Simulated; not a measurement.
Input (PBE0/def2-SVP):

Input:
```yaml
crystal:
  periodic: [false, false, false]
  atoms:
    - {symbol: C, position_ang: [1.61440052, 1.13498542, 0.19390127]}
    - {symbol: C, position_ang: [0.52885921, 0.34092115, 0.18506114]}
    - {symbol: C, position_ang: [-0.49906388, -0.32674911, -0.15482194]}
    - {symbol: O, position_ang: [-1.48709825, -1.00911312, -0.32174324]}
    - {symbol: H, position_ang: [2.03161087, 1.17796015, 1.22910305]}
basis:
  gaussian:
    orbitals: def2-SVP
hamiltonian:
  xc: {name: PBE0}
total_charge: -1
```

Output:

```
Functional definition: PBE0
integrals: 0.01 GiB planned
675 factors; their error is unknown
mean field: 0.13 GiB planned
mean field evaluation 1: about -5157.0825 eV, gradient 3.6e1 eV
mean field evaluation 2: about -5136.3611 eV, gradient 9.3e1 eV
mean field evaluation 4: about -5161.0250 eV, gradient 4.5e0 eV
mean field evaluation 8: about -5161.0662 eV, gradient 1.1e-1 eV
mean field evaluation 16: about -5161.0754 eV, gradient 3.9e-5 eV
mean field -5161.07535451 eV, -189.6660209759 hartree, gradient 3.9e-5 eV, S^2 0.000000; 0 other end points of the search recorded, 0 dependent functions left out
reference -5161.07536995 eV, -189.6660215430 hartree; 14, 14 occupied and 47, 47 virtual orbitals, 675 factors
Total energy: -5161.07536995 eV, -189.6660215430 hartree
```

It need not be the lowest isomer of its formula. Whether it binds its extra electron was not tested at this geometry.
